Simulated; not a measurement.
Results of a calculation; reference values are marked as such.
La3+, configuration [Kr] 4d10 5s2 5p5 6p1 (not the ground configuration).

Level of theory: Dirac Kohn-Sham, BLYP, spin-unpolarised, spherical densities, point nucleus; open shells fill j = l - 1/2 first (a radial shooting solver on a logarithmic mesh with Libxc functionals).

Energy parts (hartree):
total: -8495.8880
kinetic: 9093.3805
electron-nucleus: -20612.0907
Hartree: 3226.5164
exchange-correlation: -203.6943

Orbitals (lengths in bohr, moments of r in powers of bohr; r(max) is where P^2 peaks):
1s1/2: occ. 2; eigenvalue (hartree) -1424.221; <1/r> 62.03; r(max) 0.01607
2s1/2: occ. 2; eigenvalue (hartree) -227.5564; <1/r> 14.59; r(max) 0.09108
2p1/2: occ. 2; eigenvalue (hartree) -214.6804; <1/r> 14.57; r(max) 0.06949
2p3/2: occ. 4; eigenvalue (hartree) -199.4913; <1/r> 13.25; r(max) 0.07465
3s1/2: occ. 2; eigenvalue (hartree) -49.52271; <1/r> 5.253; r(max) 0.2606
3p1/2: occ. 2; eigenvalue (hartree) -44.09488; <1/r> 5.166; r(max) 0.2472
3p3/2: occ. 4; eigenvalue (hartree) -41.13501; <1/r> 4.837; r(max) 0.2585
3d3/2: occ. 4; eigenvalue (hartree) -31.62574; <1/r> 4.700; r(max) 0.2082
3d5/2: occ. 6; eigenvalue (hartree) -30.99237; <1/r> 4.616; r(max) 0.2114
4s1/2: occ. 2; eigenvalue (hartree) -10.85735; <1/r> 2.173; r(max) 0.6084
4p1/2: occ. 2; eigenvalue (hartree) -8.86009; <1/r> 2.070; r(max) 0.6188
4p3/2: occ. 4; eigenvalue (hartree) -8.22837; <1/r> 1.962; r(max) 0.6429
4d3/2: occ. 4; eigenvalue (hartree) -4.95343; <1/r> 1.744; r(max) 0.6668
4d5/2: occ. 6; eigenvalue (hartree) -4.84359; <1/r> 1.718; r(max) 0.6747
5s1/2: occ. 2; eigenvalue (hartree) -2.44433; <1/r> 0.8764; r(max) 1.393
5p1/2: occ. 2; eigenvalue (hartree) -1.87744; <1/r> 0.7866; r(max) 1.512
5p3/2: occ. 3; eigenvalue (hartree) -1.77405; <1/r> 0.7513; r(max) 1.572
6p1/2: occ. 1; eigenvalue (hartree) -0.68009; <1/r> 0.3432; r(max) 3.551
6p3/2: occ. 0; eigenvalue (hartree) -0.65790; <1/r> 0.3325; r(max) 3.669

The highest occupied level is 6p1/2 at -18.506 eV. Summed over all electrons, <r^2> = 50.22 bohr^2, which gives a Langevin (diamagnetic) susceptibility term of -39.8 x 10^-6 cm^3/mol.

The calculation behind this took 0.2 s of wall time on one thread (processor not recorded).
